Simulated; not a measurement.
Reactions of `OCCO`.

Isolated molecules relaxed with PBE0-D4/def2-TZVP; ΔE leaves out vibrations. CCSD(T)/CBS adds triple-zeta CCSD(T) − MP2 to the extrapolated MP2 energy (def2 sets, frozen cores). Small cases extrapolate CCSD(T) itself. Functionals use def2-TZVPP. Open shells (•) are unrestricted, without spin–orbit coupling. Spin–orbit coupling would lower the free atoms: a little for C, O. Elements past krypton have def2 core potentials. Bonds to In are less sure, by a few kJ/mol each and by 10 to 20 or more in all where they break to atoms, as the def2 sets lack core-valence functions. Each species was taken in one conformer, which may not be the lowest.

```
                                                   reaction  ωB97X-V (kJ/mol)  PBE0-D4 (kJ/mol)
                         `OCCO` + `OBO` → `OCB(O)O` + CH₃OH               -21               -23
                                `OCCO` + NH₃ → `NCCO` + H₂O                -5                -7
                         `OCCO` → `[CH2]` (triplet) + `OCO`               420               406
                            `OCCO` + ethane → `CCCCO` + H₂O               -33               -36
                                `OCCO` + H₂ → ethanol + H₂O               -94               -99
                    `OCCO` + `N[SiH3]` → `OCCN[SiH3]` + H₂O                -8               -12
                                `OCCO` → 2 C• + 6 H• + 2 O•              3802              3801
                                       `OCCO` → 2 `[CH2]O`•               372               361
`OCCO` + `[F][InH][SiH3]` → `O[CH2][In]([F])[SiH3]` + CH₃OH                28                23
                           `OCCO` + `CBN` → `CBNCO` + CH₃OH                23                22
```

Give the CCSD(T)/CBS values in the same order. (Estimate.)

The calculation gave: -22, -11, 408, -45, -103, -15, 3803, 379, 20, 23 kJ/mol.

Largest T1 diagnostic: 0.016, for `[CH2]O`•.

Extrapolated directly: `OCCO` + NH₃ → `NCCO` + H₂O; `OCCO` → `[CH2]` (triplet) + `OCO`; `OCCO` → 2 C• + 6 H• + 2 O•.

Wall times of runs on species here (2 to 15 atoms): PBE0-D4/def2-TZVPP single point (20 runs), 0.05 to 7.5 s each; wB97X-V/def2-TZVPP single point (20 runs), 0.15 to 18 s each; PBE0-D4/def2-TZVP relaxation (20 runs), 0.15 to 98 s each; PBE0-D4/def2-TZVP vibrational analysis (14 runs), 0.15 s to 4.9 min each. They ran on 2 to 4 threads of various AMD EPYC, Arm Neoverse and Intel Xeon processors (where recorded). Some hosts were shared, so the times are rough. The program was a development build.
